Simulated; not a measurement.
Excited configurations of Bh: one electron is placed in a higher orbital outside [Rn] 5f14 6d4 7s2. The ground configuration is [Rn] 5f14 6d5 7s2. All-electron calculation, scalar-relativistic Kohn-Sham, LDA (Slater exchange, Perdew-Wang correlation), spin-polarised, spherical densities, point nucleus; open shells are filled with parallel spins first (spin-orbit coupling, left out, can overturn this in heavy ions). Program: a radial shooting solver on a logarithmic mesh with Libxc functionals. Excitation = E - E(ground); binding = E(ion) - E, where the ion is the core of charge +1; n* = 1/sqrt(2 binding) in atomic units, and the quantum defect is n - n*.

outer orbital  excitation (eV)  binding (eV)     n*  quantum defect  eigenvalue (eV)
6f                       8.648         0.942  3.800           2.200           -0.461
7p                       4.578         5.012  1.648           5.352           -2.629
7d                       7.937         1.652  2.869           4.131           -0.786
7f                       8.940         0.649  4.577           2.423           -0.382

The Delta-SCF ionisation energy is 9.590 eV (NIST Atomic Spectra Database: 7.7 eV, semi-empirical). Self-interaction in the functional shifts the binding energies and quantum defects, so they are the method's values and not measured ones. Open shells are spherical and high-spin; term and fine-structure splittings are not resolved. Spin-orbit splitting is averaged out at the scalar-relativistic level.

Time and hardware: 6 timed runs behind this took 0.38 to 0.45 s of wall time each (median 0.41 s), on one thread (processor not recorded).
